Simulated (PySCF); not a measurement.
## Does the structure fit the spectrum?

A compound C$_{3}$H$_{7}$N$_{3}$OSi$_{2}$ gives the data below (simulated from a calculation) and was assigned the structure `[SiH3]Oc1nncnc1[SiH3]`.

¹³C{¹H} NMR (computed): δ 125.0 (C), 121.9 (C), 53.2 (CH3).

¹H NMR (400 MHz, computed): δ 4.19 (m, 1H), 4.16 (m, 1H), 3.94 (s, 3H), 1.57 (br s, 2H).

- shieldings: GIAO PBE0/pcSseg-1
- geometry from GFN2-xTB
- program: PySCF
- one averaged value for each set of equivalent atoms, one computed conformer, no relativistic terms, isolated molecule

Referencing at the same level of theory: ¹H and ¹³C against TMS.

(1) Compare with the shifts computed for the proposed structure, pairing carbons in order of shift.

(2) Which isomer fits?

Results:

(1) Structure with atom numbers: `[SiH3:1][O:2][c:3]1[n:4][n:5][cH:6][n:7][c:8]1[SiH3:9]`; H(Xn) means a hydrogen on atom n.

```json
{"atom": "C3", "computed for proposal": "173.1", "given list": "125.0", "difference": "+48.1"}
{"atom": "C8", "computed for proposal": "160.2", "given list": "121.9", "difference": "+38.3"}
{"atom": "C6", "computed for proposal": "159.2", "given list": "53.2", "difference": "+106.0"}
```

The rms difference is 70.7 ppm and the largest +106.0 ppm at C6 (aromatic CH between two ring heteroatoms). The carbon types in order of shift don't match either: C, C, CH for the proposal against C, C, CH3 in the data. The proposal doesn't fit.

(2) `InChI=1S/C3H7N3OSi2/c1-7-9(6,3-5)8-2-4/h6,8H2,1H3/t9-/m1/s1`.

- Carbon types of the structure: 2 × C, 1 × CH3, leaving 4 H on heteroatoms.
- δC 125.0, 121.9: nitrile carbon; C≡N carbons fall here, among the sp2 signals but without a proton.
- δC 53.2: methyl carbon bonded to O; pulled downfield by the heteroatom.
- δH 3.94: hydrogen on a methyl carbon bonded to O; its carbon carries O, an electronegative neighbour.
- δH 1.57: hydrogen on a nitrogen bonded to Si; exchangeable, gas-phase position.

This is the structure that produced the data.

The OH or NH signal is concentration- and solvent-dependent in practice; the value given is the gas-phase one. Shifts are as computed. Against solution values, carbons near 30 ppm lie about +3 ppm off and those near 130 ppm about +5 ppm. Of 1211 compounds with measured shifts, 218 miss one by over three times the rms of a fit or turn the order of signals round; such compounds aren't used in these exercises. Multiplicities follow the n + 1 count of equivalent neighbours, as no J values were calculated; m marks all less simple cases, F and P coupling included.

Time and hardware: of two timed runs behind this (PBE0/pcSseg-1 NMR shielding; inputs of 16 atoms), the shorter took 36 s of wall time and the longer 71 s, on one thread of Arm Neoverse N1 or Arm Neoverse V2. The hosts were shared, so the times are rough.
